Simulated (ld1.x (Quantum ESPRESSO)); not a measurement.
Er TM: all-electron and pseudo phase curves

```
Element                 : Er (Z = 68)
Generator               : ld1.x (Quantum ESPRESSO) 7.5
Type                    : norm-conserving Troullier–Martins (Kleinman–Bylander form)
Functional              : PBE
Relativity              : scalar-relativistic
Frozen core             : [Xe]
Valence charge          : 14
Reference configuration : 4f11.5 5d0.5 6s2 6p0
Partial waves           : 6p (bound, empty): rc 4.05 bohr; 5d (bound): rc 3.25 bohr; 4f (bound): rc 1.30 bohr; 6s (bound): rc 2.45 bohr
Local potential         : the s channel
Core correction         : none
```

The phase is arctan(r·u′/u) with u = r·R(r), unwrapped; energies in Ry, scanned from -2 to 5 Ry. A pole is an energy at which the radial function vanishes at the test radius. The pseudo phase is shifted by a multiple of π to meet the all-electron one at the reference energy, and phase errors are pseudo minus all-electron; the curves can meet again beyond the range given. Levels narrower than the energy grid can be missing from the lists of poles.

For each channel, where are the poles, and over which energies does the pseudopotential scatter like the atom?

| channel | radius (bohr) | reference energy (Ry) | poles, all-electron | poles, pseudo | unbroken range about the reference energy with phases within 0.05 rad | phase error 1 Ry above the reference energy (rad) |
| --- | --- | --- | --- | --- | --- | --- |
| s | 4.42 | -0.31 | 0.12, 2.92 | 0.11, 1.60, 3.88 | below 0.6 | -0.071 |
| p | 4.42 | -0.09 | 0.73, 3.76 | 0.69, 3.22 | below 1.3 | -0.019 |
| d | 4.42 | -0.11 | 0.04, 1.95 | 0.04, 2.14 | below 0.6 | +0.250 |
| f | 4.42 | -0.46 | -0.44, 1.54, 3.96 | -0.44, 1.88 | below 0.4 | +0.140 |

Phases in the f channel:

```csv
E (Ry),all-electron,pseudo
-2.00,1.422,1.422
-1.52,1.404,1.404
-1.04,1.378,1.378
-0.56,1.330,1.331
-0.08,-1.893,-1.888
0.40,-2.215,-2.163
0.88,-4.156,-3.888
1.36,-4.647,-4.558
1.84,-4.804,-4.705
2.32,-5.077,-4.795
2.80,-7.343,-4.911
3.28,-7.735,-5.340
3.76,-7.828,-7.371
4.24,-7.888,-7.691
4.72,-7.957,-7.779
```

Run time: the calculation behind this took 2.6 s of wall time on one thread (processor not recorded).
